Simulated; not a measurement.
Reactions of C$_{2}$H$_{8}$B$_{2}$O (`BCC(B)O`).

Computed with an electronic-structure code on PBE0-D4/def2-TZVP structures; ΔE is electronic, products minus reactants. CBS: MP2 limit from def2 TZ/QZ plus the TZ coupled-cluster correction, frozen cores. This one scheme is used for every species. DFT in def2-TZVPP. def2 core potentials past Kr. For Sb outer-core shells are correlated without core-valence functions, which leaves a few kJ/mol of doubt a bond. One conformer a species, not always the lowest. Close contacts that the SMILES don't draw, and that count in the energies: O···B 1.67 Å in `BC(O)CC`; O···B 1.68 Å in `BCO`; O···B 1.66 Å in `BC(O)O`.

```
                                                reaction  CCSD/CBS(def2) (eV)  r2SCAN-D4 (eV)  ωB97M-V (eV)  B2PLYP (eV)
                     `BCC(B)O` + `BC` → `BB` + `BC(O)CC`                 0.43            0.31          0.39         0.40
                   `BCC(B)O` + `N#CO` → `BOC#N` + `BCCO`                -1.38           -1.31         -1.33        -1.42
             `BCC(B)O` + `CC(C)F` → `BC(C)F` + `BCC(C)O`                 0.02            0.06          0.03         0.03
                   `BCC(B)O` + `BNC` → `BCN(B)C` + `BCO`                 0.39            0.30          0.31         0.34
           `BCC(B)O` + `[SiH3]CS` → `BCSC[SiH3]` + `BCO`                 0.11            0.01          0.03         0.06
                     `BCC(B)O` + `BC` → `BB` + `BCC(C)O`                 0.28            0.28          0.32         0.31
  `BCC(B)O` + `[CH3][SbH2]` → `[BH2][SbH][CH3]` + `BCCO`                -0.15           -0.09         -0.06        -0.12
`BCC(B)O` + orthosilicic acid → `BO[Si](O)(O)O` + `BCCO`                -1.40           -1.38         -1.39        -1.45
                       `BCC(B)O` + H₂O → `BC(O)O` + `BC`                 0.23           -0.04          0.04         0.03
           `BCC(B)O` + `OB[SiH3]` → `BOB[SiH3]` + `BCCO`                -1.20           -1.11         -1.14        -1.22
```

**Question.** Give the CCSD(T)/CBS values in the same order. (Estimate.)

**Answer.** Computed: 0.40, -1.36, 0.04, 0.33, 0.06, 0.30, -0.15, -1.39, 0.18, -1.17 eV.

Largest T1 diagnostic: 0.016, for `BOC#N`.

Wall times of runs on species here (3 to 14 atoms): PBE0-D4/def2-TZVPP single point (23 runs), 0.2 to 5 s each; B97M-V/def2-TZVPP single point (18 runs), 0.55 to 12 s each; PBE0-D4/def2-TZVP relaxation (23 runs), 0.8 to 81 s each; PBE0-D4/def2-TZVP vibrational analysis (18 runs), 0.8 s to 4.1 min each. They ran on 2 to 4 threads of various AMD EPYC, Arm Neoverse and Intel Xeon processors (where recorded). Some hosts were shared, and the program was a development build.
